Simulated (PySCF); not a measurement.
Species: C6H4FNO2.
InChI=1S/C6H4FNO2/c7-5-1-3-6(4-2-5)8(9)10/h1-4H

Computed geometry: GFN2-xTB, gas phase.

Masses are those of the commonest isotopes; rigid-rotor values at the optimised geometry. 

Task: What are A, B and C (MHz)?

Result: Ia = 126.03, Ib = 621.54, Ic = 747.57 u·Å²; 505379 MHz·u·Å²/I gives A = 4010, B = 813.1, C = 676.0 MHz.

Task: Classify the top.

Result: A near-prolate asymmetric top; Ray's κ = -0.918.

Task: Is it planar, by Δ = Ic − Ia − Ib?

Result: Planar: Δ = Ic − Ia − Ib = 0.00 u·Å². For a rigid frame Δ = −2 Σ m c², so it vanishes when all atoms lie in the ab plane; here none is more than 0.01 Å from it.

Task: Give the coordinates in the principal-axis frame, origin at the centre of mass.

Result: The sense of each axis is arbitrary; atoms in the order of the calculation.
| atom | mass (u) | a (Å) | b (Å) | c (Å) |
| --- | --- | --- | --- | --- |
| O1 | 15.995 | 2.690 | 1.075 | -0.001 |
| N2 | 14.003 | 2.132 | 0.000 | 0.000 |
| O3 | 15.995 | 2.693 | -1.073 | 0.002 |
| C4 | 12.000 | 0.688 | -0.002 | 0.000 |
| C5 | 12.000 | 0.007 | -1.214 | -0.001 |
| C6 | 12.000 | -1.373 | -1.216 | -0.001 |
| C7 | 12.000 | -2.041 | 0.000 | 0.000 |
| F8 | 18.998 | -3.380 | 0.001 | 0.000 |
| C9 | 12.000 | -1.372 | 1.215 | 0.001 |
| C10 | 12.000 | 0.008 | 1.212 | 0.000 |
| H11 | 1.008 | 0.570 | -2.135 | -0.001 |
| H12 | 1.008 | -1.936 | -2.135 | -0.002 |
| H13 | 1.008 | -1.932 | 2.136 | 0.003 |
| H14 | 1.008 | 0.573 | 2.131 | 0.000 |

Task: Estimate the classical rotational partition function at 50 K, 200 K and 298.15 K.

Result: Point group C2v, symmetry number σ = 2; q = (√π/σ)·√((kT/h)³/(ABC)), k/h = 20836.6 MHz/K: 20100 at 50 K, 161000 at 200 K, 292000 at 298.15 K.

Stationary, but not proved a minimum. Constants of a rigid frame at the computed geometry: no zero-point averaging, no centrifugal distortion.

Conformer computed: `[O:1]=[N+:2]([O-:3])[c:4]1[cH:5][cH:6][c:7]([F:8])[cH:9][cH:10]1`: O1–N2–C4–C5 180°.

The B3LYP/pcJ-1 indirect spin-spin coupling run behind this (14 atoms in its input) took 68 s of wall time on one thread (processor not recorded).
